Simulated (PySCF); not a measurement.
C2H8AlClO3 (SMILES COC.[OH][Al]([OH])[Cl]), singlet, at a GFN2-xTB geometry (such geometries of metal compounds can be far from the true shape), atoms displaced at random by about 0.03 Å a coordinate.

The PySCF input:
```python
from pyscf import gto, scf, dft

mol = gto.M(
    atom='''
Al   -0.457864   -0.474011    0.430243
Cl   -1.123209    1.309623    1.275282
O     0.586319   -1.421598    1.310611
H     0.991604   -1.656303    2.130795
O    -1.412995   -1.332288   -0.654732
H    -2.237213   -1.457466   -1.010859
C     1.500911   -0.791809   -1.641322
O     0.876766    0.218795   -0.887887
C     1.274779    1.593772   -1.229322
H     2.618194   -0.670541   -1.484752
H     1.165932   -1.726352   -1.246837
H     1.294700   -0.662558   -2.723948
H     1.063515    1.766875   -2.270559
H     2.320599    1.670451   -1.011248
H     0.714900    2.214601   -0.618406
''',
    basis='sto-3g',
    charge=0,
    spin=0,
    verbose=4,
)

mf = dft.RKS(mol)
mf.xc = 'pbe0'
mf.kernel()
g = mf.nuc_grad_method()
grad = g.kernel()
```

Q: Predict the dipole moment from PBE0/STO-3G, gradient (PySCF).

A: 4.97 D

Q: What is the computed nuclear repulsion energy (PBE0/STO-3G, gradient)?

A: 487.6561 Eh

Q: Estimate the number of basis functions that PBE0/STO-3G, gradient returns for this input.

A: 51

Q: Estimate the Mulliken (on the basis functions themselves) charges in atom order that PBE0/STO-3G, gradient returns for this input.

A: Al1 1.06, Cl2 -0.53, O3 -0.55, H4 0.19, O5 -0.56, H6 0.20, C7 -0.12, O8 -0.21, C9 -0.16, H10 0.09, H11 0.13, H12 0.10, H13 0.11, H14 0.11, H15 0.15

Q: Give the HOMO energy at the level PBE0/STO-3G, gradient.

A: -2.54 eV

Q: What HOMO-LUMO gap does PBE0/STO-3G, gradient give?

A: 7.67 eV
